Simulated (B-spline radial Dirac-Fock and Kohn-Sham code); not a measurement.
These are calculated numbers from a radial B-spline solver; the model is Dirac-Fock energy differences between relaxed states, corrected for Breit and QED terms. Correlation energy is missing from these numbers.

**Question.** Identify the element and charge state from the binding energies below (tabulated ground configuration; the least bound level is included).

| level | binding energy (eV) |
| --- | --- |
| 1s | 38271.4 |
| 2s | 6807.0 |
| 2p3/2 | 6061.5 |
| 3p1/2 | 1902.9 |
| 3d5/2 | 1548.0 |
| 4s | 899.6 |
| 4p | 832.6 |

**Answer.** Ba²⁵⁺: Z = 56 with 31 electrons, [Ar] 3d10 4s2 4p1. The hydrogen-like estimate √(E/Ry) = 53.0 for the K level lies 3.0 below Z (screening lowers it, relativity raises it); the outermost level, at 832.6 eV, fixes the charge.

**Question.** Identify the element and charge state from the binding energies below (tabulated ground configuration; the least bound level is included).

```tsv
level	binding energy (eV)
L1	20197.2
L2	19457.2
M4	4669.1
N1	2546.4
N3	2202.9
N5	1925.0
N6,7	1643.4
```

**Answer.** Fr³⁸⁺: Z = 87 with 49 electrons, [Kr] 4d10 4f3.

**Question.** An atom or ion in its tabulated ground configuration has these computed binding energies (the last is its least bound level). Which is it?

```tsv
level	binding energy (eV)
2p3/2	4516.0
3s	1179.4
3p1/2	1042.9
3p3/2	991.0
4p1/2	284.5
4p3/2	274.0
4d	193.1
```

**Answer.** Te⁹⁺: Z = 52 with 43 electrons, [Kr] 4d7.
